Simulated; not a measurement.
Results of a calculation; reference values are marked as such.
Am LXIII, configuration [Ar] 3d10 4s2 4p2.75 4d0.25 (fractional occupations, a model configuration). Level of theory: scalar-relativistic Kohn-Sham, PBEsol, spin-polarised, spherical densities, point nucleus; open shells are filled with parallel spins first (spin-orbit coupling, left out, can overturn this in heavy ions) (a radial shooting solver on a logarithmic mesh with Libxc functionals).

Radial electron density D(r) = 4 pi r^2 rho(r):

r (bohr)   D(r) (e/bohr)  spin D(r)
0.0006734          16.02  -0.000334
0.0007532          18.53  -0.000338
0.0008493          21.62  -0.000319
0.0009576          25.15  -0.000260
0.00108            29.19  -0.000137
0.001208           33.45  0.0000639
0.001362           38.58   0.000420
0.001535           44.32   0.000993
0.001731           50.70    0.00189
0.001952           57.71    0.00326
0.002183           64.81    0.00516
0.002461           72.94    0.00816
0.002775           81.54     0.0126
0.003129           90.45     0.0190
0.0035             98.86     0.0277
0.003946           107.7     0.0408
0.004449           116.2     0.0596
0.005016           123.8     0.0861
0.005656           130.2      0.123
0.006326           134.7      0.171
0.007132           137.7      0.240
0.008042           138.6      0.333
0.009067           137.4      0.457
0.01014            134.6      0.606
0.01143            130.4      0.808
0.01289            125.7       1.06
0.01454            121.8       1.35
0.01639            120.0       1.69
0.01833            121.4       2.03
0.02067            126.9       2.38
0.0233             136.7       2.68
0.02628            149.8       2.86
0.02939            163.2       2.86
0.03314            175.8       2.64
0.03736            183.5       2.18
0.04212            183.8       1.52
0.0475             176.3      0.840
0.05312            163.9      0.392
0.0599             149.1      0.390
0.06753            138.4       1.09
0.07614            136.0       2.48
0.08517            142.0       4.08
0.09603            153.5       5.48
0.1083             162.5       5.78
0.1221             161.0       4.58
0.1376             145.3       2.33
0.154              120.1      0.447
0.1736             89.58      0.260
0.1957             63.73       2.91
0.2207             47.04       7.74
0.2468             38.42       12.3
0.2783             32.09       14.8
0.3138             25.03       13.9
0.3538             16.76       10.3
0.3989             9.197       5.99
0.4461             4.275       2.92
0.503              1.476       1.05
0.5672            0.3867      0.288
0.6395           0.07467     0.0579
0.7153           0.01187    0.00955
0.8064          0.001155   0.000964

D(r) has 3 maxima, at r = 0.00798, 0.0398, 0.114 bohr, and minima at 0.0165, 0.0737 bohr, inside which lie 1.84, 10.81 electrons.

The calculation behind this took 0.24 s (wall time) on one thread (processor not recorded).
